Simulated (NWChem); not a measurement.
```json
[
 {"": "A", "SMILES": "Cl[Si]I", "formula": "SiICl, singlet", "geometry optimised at": "PBE0/def2-SVP"},
 {"": "B", "SMILES": "[F][Sn][I]", "formula": "SnIF, singlet", "geometry optimised at": "PBE0/def2-SVP"},
 {"": "C", "SMILES": "[SiH3][GeH]", "formula": "GeSiH4, singlet", "geometry optimised at": "PBE0/def2-SVP"},
 {"": "D", "SMILES": "[Ge]([I])[F]", "formula": "GeIF, singlet", "geometry optimised at": "PBE0/def2-SVP"}
]
```

**Question.** Rank by vertical ionisation energy (ΔSCF), lowest first, as NWChem gives it at PBE/def2-SVP; def2 core potentials past Kr.

**Answer.** C (8.71 eV), A (9.20 eV), B (9.41 eV), D (9.64 eV)
